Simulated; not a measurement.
Values are calculated unless marked as measured or tabulated.
Species: Ru+. Configuration: [Kr] 4d7 (the NIST ground configuration).

Code: a radial shooting solver on a logarithmic mesh with Libxc functionals. Model: Dirac Kohn-Sham, LDA (Slater exchange, Perdew-Wang correlation), spin-unpolarised, spherical densities, finite nucleus; open shells fill j = l - 1/2 first; Fermi nuclear charge, rms radius 4.4809 fm.

Energy parts (Ry):
| part | energy |
|---|---|
| total | -9053.44943 |
| kinetic | 9418.18779 |
| electron-nucleus | -21887.30438 |
| Hartree | 3673.55798 |
| exchange-correlation | -257.89083 |

Orbitals (lengths in bohr, moments of r in powers of bohr):
orbital  occ.  eigenvalue (Ry)     <r^2>      <r^4>
1s1/2       2        -1609.883  0.001513  5.930e-06
2s1/2       2        -231.9316   0.02500   0.001079
2p1/2       2        -214.4968   0.01878  0.0007093
2p3/2       4        -204.8895   0.02013  0.0008031
3s1/2       2        -41.24699    0.1863    0.05358
3p1/2       2        -34.47567    0.1828    0.05431
3p3/2       4        -32.84473    0.1926    0.06014
3d3/2       4        -20.80859    0.1753    0.05874
3d5/2       6        -20.49052    0.1783    0.06069
4s1/2       2         -6.15806     1.178      2.108
4p1/2       2         -4.13678     1.408      3.172
4p3/2       4         -3.88496     1.491      3.566
4d3/2       4         -0.95214     3.270      22.30
4d5/2       3         -0.92758     3.362      23.65

The highest occupied level is 4d5/2 at -12.620 eV. Summed over all electrons, <r^2> = 37.75 bohr^2, which gives a Langevin (diamagnetic) susceptibility term of -29.9 x 10^-6 cm^3/mol. For comparison, the ionisation energy in NIST's Atomic Spectra Database is 16.8 eV (semi-empirical). In exact Kohn-Sham theory the highest level is minus the ionisation energy, but local and semilocal functionals leave it too shallow, through self-interaction and a potential that decays too fast; potentials with the right tail come closer. The electron density at the nucleus is 1.096e+05 e/bohr^3.

Beside tabulated values, note that spin-unpolarised runs miss the spin-polarisation part of the exchange energy of open shells.

Timing: the run behind this took 0.13 s of wall time on one thread (processor not recorded).
